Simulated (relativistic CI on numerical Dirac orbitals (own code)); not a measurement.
## Slater and spin-orbit integrals, Fl X

Computed by Dirac-Coulomb-Breit CI, orbitals from a KLI potential per configuration, QED by a radiative potential, unscaled Slater integrals (own radial code, finite nucleus).

Slater integrals F^k, G^k are unscaled and averaged over j, outside the closed core [Xe] 4f14 5d10 5f14; ζ comes from projecting the Hamiltonian with its Breit term on Σ l·s of the shell.

- 6s2 6p6 6d5: F^2(6d,6d) = 81344, F^4(6d,6d) = 56022, ζ(6d) = 17516 cm⁻¹; <r>(6d) = 1.331, <r^2>(6d) = 1.975 (bohr units).
- 6s2 6p6 6d4 7s: F^2(6d,6d) = 81551, F^4(6d,6d) = 56164, ζ(6d) = 17816, G^2(6d,7s) = 39931 cm⁻¹; <r>(6d) = 1.326, <r^2>(6d) = 1.963, <r>(7s) = 1.723, <r^2>(7s) = 3.278 (bohr units).
- 6s2 6p6 6d4 6f: F^2(6d,6d) = 81664, F^4(6d,6d) = 56244, ζ(6d) = 17974, F^2(6d,6f) = 58914, F^4(6d,6f) = 37842, G^1(6d,6f) = 62945, G^3(6d,6f) = 40099, G^5(6d,6f) = 29188, ζ(6f) = 1163 cm⁻¹; <r>(6d) = 1.324, <r^2>(6d) = 1.957, <r>(6f) = 1.851, <r^2>(6f) = 3.836 (bohr units).

**Question.** Give the Racah parameters of the d shell in 6s2 6p6 6d5.

**Answer.** B = F²/49 − 5F⁴/441 = 1025 cm⁻¹ and C = 35F⁴/441 = 4446 cm⁻¹.

Averages of the first 10 configurations, taken without configuration mixing, which lowers the lowest level and can move excited configurations by several eV; other configurations of the list can lie among them:

```csv
Configuration,Parity,States,Average energy above the lowest level (eV)
6s2 6p6 6d5,even,252,12.3
6s2 6p6 6d4 7s,even,420,28.1
6s2 6p6 6d4 6f,odd,2940,67.4
6s2 6p6 6d4 7p,odd,1260,52.9
6s2 6p6 6d3 7s 7p,odd,1440,69.2
6s2 6p5 6d6,odd,1260,91.9
6s2 6p6 6d3 6f 7s,odd,3360,84.5
6s2 6p6 6d4 8s,even,420,80.9
6s 6p6 6d6,even,420,176.2
6s2 6p6 6d3 7s2,even,120,45.4
```

Timing: the run behind this took 3.9 s of wall time on one thread of Arm Neoverse N1. The host was shared, so the time is rough.
